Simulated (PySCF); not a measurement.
Someone meant to run PySCF with M062X/6-31G, TDA on F₃Se (SMILES F[Se+](F)F), charge +1, singlet, geometry from GFN2-xTB.

The PySCF input:
```python
from pyscf import gto, scf, dft, tdscf

mol = gto.M(
    atom='''
Se   -0.06079399    0.14084115    0.35902332
F    -1.12286655   -0.91714475   -0.36499178
F     0.05990132    1.13598294   -0.97013266
F     1.29263142   -0.75090476   -0.02118588
''',
    basis='6-31g',
    charge=1,
    verbose=3,
)

mf = dft.RKS(mol)
mf.xc = 'm062x'
mf.kernel()
td = mf.TDA()
td.nstates = 5
td.max_cycle = 1
td.kernel()
td.analyze()
```

The log (banner, timings and long lists left out):

```
converged SCF energy = -2700.07806511765
TD-SCF states [0, 1, 2, 3, 4] not converged.
Excitation energies (eV)
[8.33002482 8.33145501 8.71140118 8.71252377 8.86846107]

** Singlet excitation energies and oscillator strengths **
Excited State   1:      8.33002 eV    148.84 nm  f=0.0901
Excited State   2:      8.33146 eV    148.81 nm  f=0.0900
Excited State   3:      8.71140 eV    142.32 nm  f=0.0011
Excited State   4:      8.71252 eV    142.31 nm  f=0.0011
Excited State   5:      8.86846 eV    139.80 nm  f=0.0068
```

Find the mistake and give the fix.

td.max_cycle is too small. The run doesn't converge: `TD-SCF states [0, 1, 2, 3, 4] not converged.`. Mend: leave the default.
```diff
 td.nstates = 5
-td.max_cycle = 1
 td.kernel()
```
In the mended run the excited states converge, the lowest at 7.89 eV (f=0.0535) instead of the unconverged 8.33 eV. The ground-state SCF energy, -2700.07807 Eh, is the same in both runs.
